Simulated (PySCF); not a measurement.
A species of formula CH6N2Si2 has this rotational fingerprint, computed with PBE0-D3(BJ)/def2-SVP geometry optimisation, gas phase in PySCF:

```
Rotational constants : A = 6349, B = 1480, C = 1288 MHz
Dipole components    : |μa| = 2.92 D, |μb| = 2.13 D, |μc| = 0.66 D
Inertial defect      : -28.58 u·Å²
κ                    : -0.92
```

**Question.** Which structure is it? (One computed conformer of each.)
A. `[N:1]#[C:2][Si@H:3]([NH2:4])[SiH3:5]` with C2–Si3–N4–H -77° and 66°
B. `[N:1]#[C:2][SiH2:3][NH:4][SiH3:5]` with C2–Si3–N4–Si5 88°

**Answer.** B. It is N#C[SiH2]N[SiH3], a near-prolate asymmetric top, point group C1. The candidates at the same level (rigid rotor, commonest isotopes):

```csv
SMILES,A (MHz),B (MHz),C (MHz),μa (D),μb (D),μc (D),Δ (u·Å²),point group,rotor
N#C[Si@H](N)[SiH3],3641,2069,1453,2.45,2.61,0.27,-35.28,C1,asymmetric top
N#C[SiH2]N[SiH3],6349,1480,1288,2.92,2.13,0.66,-28.58,C1,near-prolate asymmetric top
```

`N#C[Si@H](N)[SiH3]` has A 43 % too low. No structure here is proved a minimum.

Time and hardware: of two timed runs behind this (PBE0-D3(BJ)/def2-SVP geometry optimisation; inputs of 11 atoms), the shorter took 20 s of wall time and the longer 81 s, on one thread of Arm Neoverse V2 (where recorded). Some hosts were shared, so the times are rough.
